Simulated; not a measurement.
Species: Ts I. Configuration: [Rn] 5f14 6d9 7s2 7p6 (a chosen configuration; the ground configuration is not known). All-electron calculation, scalar-relativistic Kohn-Sham, PBE, spin-polarised, spherical densities, point nucleus; open shells are filled with parallel spins first (spin-orbit coupling, left out, can overturn this in heavy ions). Program: a radial shooting solver on a logarithmic mesh with Libxc functionals.

X-ray form factor f0, the Fourier transform of the density (f0(0) = 117):

sin(theta)/lambda (1/angstrom)  f0 (electrons)
0.05                                   115.254
0.1                                    110.808
0.15                                   105.203
0.2                                     99.524
0.25                                    94.179
0.3                                     89.215
0.4                                     80.256
0.5                                     72.445
0.6                                     65.719
0.8                                     55.036
1                                       47.083
1.25                                    39.762
1.5                                     34.407
2                                       26.636

The calculation behind this took 0.4 s of wall time on one thread (processor not recorded).
